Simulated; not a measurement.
Results of a calculation; reference values are marked as such.
Fm4+, 96 electrons, occupied as [Rn] 5f10.

Code: a radial shooting solver on a logarithmic mesh with Libxc functionals. Model: Dirac Kohn-Sham, LDA (Slater exchange, Perdew-Zunger correlation), spin-unpolarised, spherical densities, point nucleus; open shells fill j = l - 1/2 first.

Energy parts (eV):
part                       energy
total                  -949758.61
kinetic                1231444.91
electron-nucleus      -2511739.99
Hartree                 345304.13
exchange-correlation    -14767.66

Orbitals (lengths in bohr, moments of r in powers of bohr; r(max) is where P^2 peaks):
orbital	occ.	eigenvalue (eV)	<r^4>	r(max)
1s1/2	2	-142512.3	1.232e-07	0.006892
2s1/2	2	-27535.86	0.00001598	0.04246
2p1/2	2	-26612.40	8.904e-06	0.02951
2p3/2	4	-20762.27	0.00001969	0.03956
3s1/2	2	-7164.057	0.0005687	0.1206
3p1/2	2	-6746.536	0.0004751	0.1110
3p3/2	4	-5369.166	0.0008447	0.1308
3d3/2	4	-4734.495	0.0005225	0.09982
3d5/2	6	-4470.215	0.0006118	0.1049
4s1/2	2	-1944.109	0.01109	0.2673
4p1/2	2	-1752.115	0.01107	0.2626
4p3/2	4	-1377.890	0.01844	0.3001
4d3/2	4	-1080.946	0.01841	0.2865
4d5/2	6	-1014.642	0.02104	0.2969
4f5/2	6	-622.9752	0.01955	0.2473
4f7/2	8	-604.5522	0.02082	0.2518
5s1/2	2	-483.8860	0.1796	0.5432
5p1/2	2	-404.7741	0.2075	0.5544
5p3/2	4	-307.0277	0.3502	0.6289
5d3/2	4	-192.7479	0.5331	0.6650
5d5/2	6	-178.2527	0.6199	0.6883
6s1/2	2	-105.0938	3.969	1.129
6p1/2	2	-80.6800	5.948	1.216
6p3/2	4	-63.8196	11.02	1.414
5f5/2	6	-52.3969	2.838	0.8083
5f7/2	4	-50.1946	3.174	0.8245

The highest occupied level is 5f7/2 at -50.195 eV. For comparison, the ionisation energy in NIST's Atomic Spectra Database is 55 eV (theoretical). In exact Kohn-Sham theory the highest level is minus the ionisation energy, but local and semilocal functionals leave it too shallow, through self-interaction and a potential that decays too fast; potentials with the right tail come closer. The density falls to 0.001 e/bohr^3 at r = 3.17 bohr. Summed over all electrons, <r^2> = 44.52 bohr^2, which gives a Langevin (diamagnetic) susceptibility term of -35.3 x 10^-6 cm^3/mol.

Beside tabulated values, note that spin-unpolarised runs miss the spin-polarisation part of the exchange energy of open shells.

Time and hardware: the calculation behind this needed 0.22 s of wall time on one thread (processor not recorded).
